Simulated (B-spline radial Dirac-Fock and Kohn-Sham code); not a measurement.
Form factor and incoherent scattering function of Pa¹⁹⁺

System: protactinium as Pa¹⁹⁺, configuration [Xe] 4f14 5d4.

Calculated with a B-spline atomic structure program, using configuration-average Dirac-Fock orbitals. f₀ is the Fourier transform of the spherical electron density, S the Waller-Hartree incoherent function, and s = sin θ/λ.

```csv
s (Å⁻¹),f₀,S
0,72.000,0.000
0.05,71.769,0.196
0.1,71.085,0.770
0.15,69.975,1.677
0.2,68.483,2.856
0.25,66.662,4.233
0.3,64.578,5.738
0.35,62.296,7.312
0.4,59.883,8.907
0.45,57.403,10.496
0.5,54.910,12.061
0.6,50.061,15.097
0.7,45.588,17.998
0.8,41.597,20.742
0.9,38.086,23.292
1,34.999,25.623
1.1,32.261,27.737
1.2,29.808,29.662
1.4,25.590,33.105
1.6,22.162,36.201
1.8,19.459,39.057
2,17.401,41.715
2.5,14.181,47.515
3,12.122,51.992
3.5,10.279,55.275
4,8.600,57.738
5,6.231,61.284
6,5.057,63.752
```

f₀ starts at the number of electrons, 72, and has fallen to half at s ≈ 0.97 Å⁻¹. The sum of ⟨r²⟩ over the electrons is 12.58 bohr².
